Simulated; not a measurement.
Computed with an electronic-structure code on PBE0-D4/def2-TZVP structures; ΔE is electronic, products minus reactants. CBS: MP2 limit from def2 TZ/QZ plus the TZ coupled-cluster correction, frozen cores. This one scheme is used for every species. Functionals use def2-TZVPP. Each species was taken in one conformer, which may not be the lowest.

Consider the cleavage of the Si–Si bond: `CO[SiH](O)[SiH](O)O` + NH₃ → `CO[SiH](N)O` + `O[SiH2]O`.

```
 level  ΔE (eV)
PBE-D4    -0.80
  PBE0    -0.94
```

(1) What does CCSD(T)/CBS give? (An estimate is asked.)

Largest T1 diagnostic among the species: 0.012.

Answers

(1) The calculation gave: -1.03 eV. The listed levels differ from it by 0.23, 0.09 eV.

From PBE to PBE0 (25 % exact exchange), in def2-TZVPP and without D4, ΔE moves by −0.09 eV. The D4 term adds +0.07 eV with B3LYP and +0.05 eV with PBE0; it sums over pairs of atoms, weighted by their polarisabilities, and B3LYP, whose exchange is more repulsive, gets the larger term.

B3LYP here is the variant with VWN-RPA as its local correlation; programs differ in this.

CCSD(T)/CBS has its own doubt, a few kJ/mol and more with outer-core shells, so smaller differences from it don't rank the levels.

Wall times of runs on species here (4 to 15 atoms): PBE-D4/def2-TZVPP single point (4 runs), 0.95 to 9.5 s each on 2 to 4 threads, plus one NVIDIA H100 GPU for one of the runs; PBE0-D4/def2-TZVP vibrational analysis (3 runs), 7.5 s to 2.9 min each on 2 to 4 threads. They ran on AMD EPYC 7R13 or Arm Neoverse V1. The hosts and some GPUs were shared, and the program was a development build.
